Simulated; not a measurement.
The cluster BC₄. The state is a doublet with charge 0. Geometry r2SCAN-D4/def2-SVP, basis def2-TZVP.

```tsv
atom	x (Å)	y (Å)	z (Å)
B1	0.322	-0.476	-0.950
C2	-0.984	-1.016	-0.324
C3	0.527	0.951	-0.284
C4	0.569	0.725	1.031
C5	-0.434	-0.184	0.528
```

```
run  HOMO (eV)  LUMO (eV)
  A      -7.50      -3.97
  B      -6.23      -4.87
  C      -8.62      -2.89
  D      -6.64      -4.77
  E     -10.24      -1.71
```

LC-ωPBE has ω = 0.4 bohr⁻¹. Another isomer (doublet) lies 1.23 eV lower at PBE0-D4/def2-TZVP; other spin states weren't run for this one.

HOMO and LUMO are taken over both spins.

Task: The runs used BHLYP, LC-ωPBE, PBE, PBE0, r2SCAN. Estimate which is which.

Result: A PBE0 (25 % exact exchange); B PBE (0 % exact exchange); C BHLYP (50 % exact exchange); D r2SCAN (0 % exact exchange); E LC-ωPBE (range-separated). Exact exchange lowers occupied and raises empty levels; among semilocal functionals meta-GGAs tend to open the gap a little, and such runs are hard to tell apart. The gap grows from 1.36 eV (PBE) to 8.53 eV (LC-ωPBE). At BHLYP-D4/def2-TZVP, LC-ωPBE/def2-TZVP the charge 0 doublet is spin-contaminated (final ⟨S²⟩ up to 0.86, 0.75 for a pure state).

Timing: 5 timed runs behind this (inputs of 5 atoms) took 1.8 to 4 s of wall time each (median 2.9 s), on 4 threads of Intel Xeon Platinum 8259CL. Among them: PBE0-D4/def2-TZVP single point, 2 s; BHLYP-D4/def2-TZVP single point, 4 s. The times give a sense of scale, and aren't a controlled comparison. The hosts were shared with other jobs. The program was a development build.
